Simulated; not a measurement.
Cost and result for the atomization energy of C2H7BSe (`CCB[SeH]`) (11 atoms, 10 bonds).

Z-matrix (Å, degrees):
```
C
C 1 1.529
H 1 1.093 2 111.2
H 1 1.093 2 111.5 3 120.0
H 1 1.092 2 111.2 3 -119.6
B 2 1.559 1 114.0 3 64.8
H 2 1.094 1 110.7 3 -63.2
H 2 1.102 1 108.7 3 -178.6
Se 6 1.915 2 125.5 1 -139.0
H 6 1.197 2 121.6 1 42.5
H 9 1.472 6 97.4 2 1.8
```

Total charge 0; spin multiplicity 1. Correlated methods include outer-core shells of Se, which these sets cover unevenly. Scalar relativity is left out up to krypton. The geometry is a stationary point of PBE0-D4/def2-TZVP. It is one conformer, not always the lowest. Program: an electronic-structure code. All runs use 4 threads of an Arm Neoverse V1 on a shared host. Times are those of one run each, without the atoms' runs, and a repeat can differ threefold. Electronic energies, without spin–orbit coupling; frozen cores. CCSD(T)/CBS adds CCSD(T) − MP2 in def2-TZVPP to the MP2 limit, and its time is that of the two runs behind it. T1 = 0.011. With those shells the extrapolation isn't a true limit. B3LYP takes the VWN-RPA correlation (the form of Gaussian; ORCA's B3LYP/G).

CCSD(T)/CBS is a level of theory with its own doubt, some kJ/mol a heavy atom from the limit and from the frozen cores, so smaller differences don't rank the functionals.

```csv
level,functions,wall time
PBE-D4/def2-TZVPP (with forces),239,2.5 s
PBE0-D4/def2-TZVPP,239,2.9 s
B3LYP-D4/def2-TZVPP (with forces),239,4.2 s
r2SCAN-D4/def2-TZVPP (with forces),239,4.5 s
B2PLYP/def2-TZVPP,239,5 s
ωB97X-V/def2-TZVPP,239,7.5 s
ωB97M-V/def2-TZVPP (with forces),239,11 s
MP2/def2-QZVPP,470,23 s
CCSD(T)/def2-TZVPP,239,2.5 min
CCSD(T)/CBS(def2),–,2.9 min
```

(1) What atomization energy does each give, and how far from CCSD(T)/CBS? (An estimate is asked.)

## Answers

(1) Computed: 
```
                             level  atomization (kJ/mol)  difference from CCSD(T)/CBS  per bond
   PBE-D4/def2-TZVPP (with forces)                4058.3                         66.4       6.6
                PBE0-D4/def2-TZVPP                4017.9                         26.0       2.6
 B3LYP-D4/def2-TZVPP (with forces)                4001.4                          9.5       0.9
r2SCAN-D4/def2-TZVPP (with forces)                4017.3                         25.4       2.5
                 B2PLYP/def2-TZVPP                3958.3                        -33.6      -3.4
                ωB97X-V/def2-TZVPP                3999.3                          7.4       0.7
  ωB97M-V/def2-TZVPP (with forces)                3997.7                          5.8       0.6
                    MP2/def2-QZVPP                3987.7                         -4.2      -0.4
                CCSD(T)/def2-TZVPP                3907.8                        -84.1      -8.4
                 CCSD(T)/CBS(def2)                3991.9                          0.0       0.0
```

The D4 term adds +31.4 kJ/mol with B3LYP and +16.5 kJ/mol with PBE0; it sums over pairs of atoms, weighted by their polarisabilities, and B3LYP, whose exchange is more repulsive, gets the larger term. In def2-TZVPP, CCSD(T) changes the Hartree–Fock value by +870.3 kJ/mol (the triples alone add +47.7 kJ/mol) and MP2 changes it by +901.5 kJ/mol; breaking electron pairs costs correlation energy, which Hartree–Fock lacks. From PBE to PBE0 (25 % exact exchange), in def2-TZVPP and without D4, the atomization energy moves by −37.4 kJ/mol: exact exchange takes away binding that semilocal exchange gives to molecules.

For some Ge, Se and Sn compounds the MP2-based and the directly extrapolated limit differ by 10 to 25 kJ/mol.
